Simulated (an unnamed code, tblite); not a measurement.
Removing and adding an electron: InMe2Cl (C2H6ClIn). The state is a singlet with charge 0. Geometry: PBE0-D4/def2-SVP. The unnamed code, gas phase; energy differences of separate SCF runs; the oxidised species was run as a doublet alone; the reduced species was run as a doublet alone.

```xyz
10

In   -0.272   -0.326   -0.202
C     1.757   -0.458   -0.897
H     2.421   -0.723   -0.061
H     2.082    0.509   -1.308
H     1.824   -1.231   -1.675
C    -1.395    0.892    1.166
H    -1.421    1.931    0.804
H    -0.925    0.882    2.160
H    -2.420    0.506    1.238
Cl   -1.651   -1.981   -1.225
```

In the def2 sets In takes a core potential; there is no spin–orbit coupling. The xTB rows come from tblite. HOMO above LUMO, or a gap near zero within one spin, warns that the state may not be the lowest or that an electron is smeared out.

(1) Estimate orbital energies and vertical ionisation energies and electron affinities at: GFN1-xTB; GFN2-xTB; PBE-D4/def2-TZVP; PBE-D4/def2-TZVPD; r2SCAN-D4/def2-TZVP; r2SCAN-D4/def2-TZVPD; B97M-V/def2-TZVP; PBE0-D4/def2-TZVP; PBE0-D4/def2-TZVPD; r2SCAN0-D4/def2-TZVP; CAM-B3LYP-D4/def2-TZVP; ωB97X-V/def2-TZVP; ωB97M-V/def2-TZVP.

Results:

(1) 
```json
{"level": "GFN1-xTB", "−HOMO (eV)": "11.11", "vertical IE (eV)": "13.67", "−LUMO (eV)": "6.16", "vertical EA (eV)": "3.63", "HOMO–LUMO gap (eV)": "4.95", "IE − EA (eV)": "10.04", "remarks": "–"}
{"level": "GFN2-xTB", "−HOMO (eV)": "10.67", "vertical IE (eV)": "13.41", "−LUMO (eV)": "6.88", "vertical EA (eV)": "4.14", "HOMO–LUMO gap (eV)": "3.79", "IE − EA (eV)": "9.27", "remarks": "–"}
{"level": "PBE-D4/def2-TZVP", "−HOMO (eV)": "6.35", "vertical IE (eV)": "9.13", "−LUMO (eV)": "1.93", "vertical EA (eV)": "–", "HOMO–LUMO gap (eV)": "4.42", "IE − EA (eV)": "–", "remarks": "–"}
{"level": "PBE-D4/def2-TZVPD", "−HOMO (eV)": "6.39", "vertical IE (eV)": "–", "−LUMO (eV)": "1.97", "vertical EA (eV)": "0.03", "HOMO–LUMO gap (eV)": "4.42", "IE − EA (eV)": "–", "remarks": "HOMO above zero (-1 doublet), gap within one spin near zero (-1 doublet)"}
{"level": "r2SCAN-D4/def2-TZVP", "−HOMO (eV)": "6.62", "vertical IE (eV)": "9.24", "−LUMO (eV)": "1.68", "vertical EA (eV)": "–", "HOMO–LUMO gap (eV)": "4.94", "IE − EA (eV)": "–", "remarks": "–"}
{"level": "r2SCAN-D4/def2-TZVPD", "−HOMO (eV)": "6.64", "vertical IE (eV)": "–", "−LUMO (eV)": "1.70", "vertical EA (eV)": "-0.12", "HOMO–LUMO gap (eV)": "4.94", "IE − EA (eV)": "–", "remarks": "HOMO above zero (-1 doublet)"}
{"level": "B97M-V/def2-TZVP", "−HOMO (eV)": "6.68", "vertical IE (eV)": "9.32", "−LUMO (eV)": "1.93", "vertical EA (eV)": "–", "HOMO–LUMO gap (eV)": "4.76", "IE − EA (eV)": "–", "remarks": "–"}
{"level": "PBE0-D4/def2-TZVP", "−HOMO (eV)": "7.57", "vertical IE (eV)": "9.46", "−LUMO (eV)": "1.21", "vertical EA (eV)": "–", "HOMO–LUMO gap (eV)": "6.36", "IE − EA (eV)": "–", "remarks": "–"}
{"level": "PBE0-D4/def2-TZVPD", "−HOMO (eV)": "7.60", "vertical IE (eV)": "–", "−LUMO (eV)": "1.24", "vertical EA (eV)": "-0.10", "HOMO–LUMO gap (eV)": "6.36", "IE − EA (eV)": "–", "remarks": "HOMO above zero (-1 doublet)"}
{"level": "r2SCAN0-D4/def2-TZVP", "−HOMO (eV)": "7.75", "vertical IE (eV)": "9.51", "−LUMO (eV)": "1.07", "vertical EA (eV)": "–", "HOMO–LUMO gap (eV)": "6.68", "IE − EA (eV)": "–", "remarks": "–"}
{"level": "CAM-B3LYP-D4/def2-TZVP", "−HOMO (eV)": "8.87", "vertical IE (eV)": "9.70", "−LUMO (eV)": "0.42", "vertical EA (eV)": "–", "HOMO–LUMO gap (eV)": "8.45", "IE − EA (eV)": "–", "remarks": "–"}
{"level": "ωB97X-V/def2-TZVP", "−HOMO (eV)": "9.86", "vertical IE (eV)": "9.80", "−LUMO (eV)": "-0.55", "vertical EA (eV)": "–", "HOMO–LUMO gap (eV)": "10.41", "IE − EA (eV)": "–", "remarks": "–"}
{"level": "ωB97M-V/def2-TZVP", "−HOMO (eV)": "9.73", "vertical IE (eV)": "9.77", "−LUMO (eV)": "-0.23", "vertical EA (eV)": "–", "HOMO–LUMO gap (eV)": "9.97", "IE − EA (eV)": "–", "remarks": "–"}
```

   A HOMO above zero means that the electron is unbound at that level or that self-interaction error raises the level; the energy of removing that electron tells which. Raw xTB energy differences between charge states are shifted by several eV; the methods need an empirical correction for them. A negative affinity means that the extra electron isn't bound; its size then hangs on the basis.

Timing (inputs of 10 atoms), wall time on Arm Neoverse V1: CAM-B3LYP-D4/def2-TZVP single point in the unnamed code (2 runs), 4.8 to 12 s each on 2 threads; r2SCAN-D4/def2-TZVP single point in the unnamed code (2 runs), 7.5 to 14 s each on 2 threads; B97M-V/def2-TZVP single point in the unnamed code (2 runs), 14 to 24 s each on 2 threads; r2SCAN-D4/def2-TZVPD single point in the unnamed code (2 runs), 9 to 47 s each on 2 threads; PBE0-D4/def2-TZVPD single point in the unnamed code (2 runs), 6.5 to 70 s each on 2 threads. Each time covers all that its run computed. The hosts were shared, so the times are rough. The unnamed code was a development build.
